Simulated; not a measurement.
Program: an electronic-structure code.

Input file:

```yaml
crystal:
  periodic: [false, false, false]
  atoms:
    - { symbol: "N", position_ang: [-0.408432, 1.207896, 0.960275] }
    - { symbol: B, position_ang: [-0.962879, -0.06755, 0.780982] }
    - { symbol: Cl, position_ang: [-2.336278, -0.534989, 1.806446] }
    - { symbol: O, position_ang: [-0.525566, -0.981472, -0.120955] }
    - { symbol: Ge, position_ang: [0.914698, -0.814531, -1.155567] }
    - { symbol: H, position_ang: [0.339518, 1.580879, 0.370254] }
    - { symbol: H, position_ang: [-0.78497, 1.86654, 1.643466] }
    - { symbol: H, position_ang: [0.668985, -1.7449, -2.354795] }
    - { symbol: H, position_ang: [2.15024, -1.231679, -0.329882] }
    - { symbol: H, position_ang: [1.027583, 0.668705, -1.597424] }
basis:
  gaussian: { orbitals: def2-SVP }
hamiltonian:
  xc: lda
neb:
  order_check: false
  images: 5
  f_tol: 0.03
  max_iterations: 8
  initial_path: idpp
  spring: 20.0
  final_atoms:
    - { symbol: "N", position_ang: [-1.31152017, 1.48416098, 0.96225141] }
    - { symbol: B, position_ang: [-0.40910418, 0.47533186, 0.62101579] }
    - { symbol: Cl, position_ang: [0.42278819, -0.40949363, 1.94259667] }
    - { symbol: O, position_ang: [-0.14723463, 0.14973969, -0.66367523] }
    - { symbol: Ge, position_ang: [1.00335671, -1.13974305, -1.14176329] }
    - { symbol: H, position_ang: [-1.80799671, 2.01386151, 0.24330767] }
    - { symbol: H, position_ang: [-1.51923285, 1.74098153, 1.92682967] }
    - { symbol: H, position_ang: [0.93499107, -1.10364679, -2.6810356] }
    - { symbol: H, position_ang: [0.50741519, -2.48766093, -0.58126832] }
    - { symbol: H, position_ang: [2.40943639, -0.77463217, -0.62545879] }
  optimiser: quickmin
```

Run as:

```bash
$ dft run input.yaml --threads 2 --pin off --max-ram 3072MiB --backend cpu --events-out ev --progress --plain --runs-dir out
```

Question: What does the program answer?

Answer: The input was rejected before any iteration.

```
Error: YAML parse error: error: line 36 column 14: unknown variant `quickmin`, expected one of quadratic_models, fire, lbfgs
  --> <input>:36:14
   |
34 |     - { symbol: H, position_ang: [0.50741519, -2.48766093, -0.58126832] }
35 |     - { symbol: H, position_ang: [2.40943639, -0.77463217, -0.62545879] }
36 |   optimiser: quickmin
   |              ^ unknown variant `quickmin`, expected one of quadratic_models, fire, lbfgs
```

The LDA/def2-SVP path search behind this (10 atoms in its input) lasted 0.02 s of wall time on 2 threads of Intel Xeon Platinum 8488C (Sapphire Rapids). The host was shared, and the program was a development build.
